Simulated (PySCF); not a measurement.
**How methods differ on the ionisation energy of Po⁴²⁺**

Po⁴²⁺ [Kr] 4d6 (5D) → Po⁴³⁺ [Kr] 4d5 (6S), as a difference of total energies. All numbers are calculated (PySCF 2.14, the spin-free X2C one-electron Hamiltonian (Gaussian nucleus), in an uncontracted even-tempered set (18 s from 4.7 bohr⁻², ratio 2.5; 14 p from 6.1 bohr⁻², ratio 2.5; 9 d from 6.1 bohr⁻², ratio 2.5; 4 f from 28 bohr⁻², ratio 2.7; 3 g from 42 bohr⁻², ratio 2.7)). Correlated levels: outer shells: [Ar] 3d10 frozen; virtual orbitals above 40 to 60 times the deepest correlated orbital energy dropped. The calculations carry no spin-orbit coupling.

| method | ionisation energy (eV) |
| --- | --- |
| UHF | 2120.3 |
| LDA | 2123.7 |
| PBE | 2123.8 |
| PBE0 | 2123.5 |
| r2SCAN | 2122.8 |
| MP2 (outer shells) | 2120.6 |
| SCS-MP2 (outer shells) | 2120.7 |

Spin-orbit coupling is strong in these open shells (close to jj coupling). The scalar numbers leave it out and a first-order estimate fails, so it can dominate the gap to the real levels.

Breit and QED terms and the two-electron picture change are absent.

For comparison: 2115 ± 4 eV (theoretical estimate listed by NIST; NIST Atomic Spectra Database, ionization energies).
